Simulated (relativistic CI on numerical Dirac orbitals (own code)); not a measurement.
# Ts5+: sensitivity of the levels to the model

Base calculation: Dirac-Coulomb-Breit CI, KLI orbitals optimised for each configuration, model QED (radiative potential, 1s self-energy scaled to tabulated hydrogen-like ionisation energies up to Z = 110 and extrapolated), valence Slater integrals scaled by 0.85, P86 correlation energy added to each configuration.

Configuration list (outside the closed core [Rn] 5f14): 6d¹⁰7s², 6d¹⁰7s7p, 6d¹⁰7s7d, 6d⁹7s²6f, 6d⁹7s²7p, 6d¹⁰7s7f, 6d¹⁰7s6f, 6d¹⁰7s8s, 6d¹⁰7s8p, 6d¹⁰7p², 6d⁹6f7p², 6d⁹7p³, 6d¹⁰6f², 6d⁹6f³, 6d⁹6f²7p, 6d¹⁰6f7p. Double excitations out of closed p, d and f shells are left out; levels of such configurations are missing from the list, as are those of other unlisted configurations, and high levels can miss mixing partners.

Variants: (1) no correlation estimate; (2) valence Slater integrals scaled by 0.75; (3) one mean potential for all configurations; (4) non-relativistic limit. Shifts of the energy above 6d¹⁰7s² ¹S0, in cm⁻¹, for the lowest level and the first level of each name with at least 55 % of one term (blank where a level changes its place among those of its configuration and J or its character, or is not in the variant):

```tsv
Level	Base	Δ(1)	Δ(2)	Δ(3)	Δ(4)
6d¹⁰7s² ¹S0	0	0	0	0	0
6d¹⁰7s7p ³P°0	92147	-3051	+1793	+841	-36286
6d¹⁰7s7p ³P°1	101070	-3076	+1074	+1014	-45208
6d¹⁰7s7p ³P°2	199988	-3139	+739	+993	-144127
6d¹⁰7s7p ¹P°1	209942	-3352	-38	+1368	-128544
6d⁹7s²7p ³F°2	210600	-4592	+1259	+2494	+132805
6d¹⁰7p² ³P0	233763	-5213	-1050	+663	-91018
6d⁹7s²7p ³F°4	268351	-4625	-1	+3180	+75054
6d⁹7s²7p ¹P°1	274797	-4632	-818	+3148	+75453
6d⁹7s²7p ³D°3	276273	-4648	-1055	+3101	
6d⁹7s²7p ³P°0	313865	-4643	+109	+3832	+25437
6d¹⁰7s6f ³F°3	314972	-3859	+691	+2037	-167397
6d¹⁰7s6f ³F°2	317701	-3392	+685	+1283	-170125
6d¹⁰7s6f ³F°4	319815	-3148	+671	+962	-172240
```

At this charge configurations can still be misplaced by up to about 7 % of their energy. Levels and lines within the n = 5 or 6 shells can be off by up to 10 % or somewhat more, and those that change n by about 2 %, since core polarisation is missing.

Ionisation energy from the two ground configurations alone: base 77.11 eV; no correlation estimate 75.79 eV.

LS names give the leading component of a level, which can be under half, so a name can repeat, a term be missing and a line seem to break the LS rules.

Timing: 5 timed runs behind this took 1 to 3.3 s of wall time each (median 3.3 s), on one thread of Intel Xeon Platinum 8375C (Ice Lake). The hosts were shared with other jobs, which can slow a run.
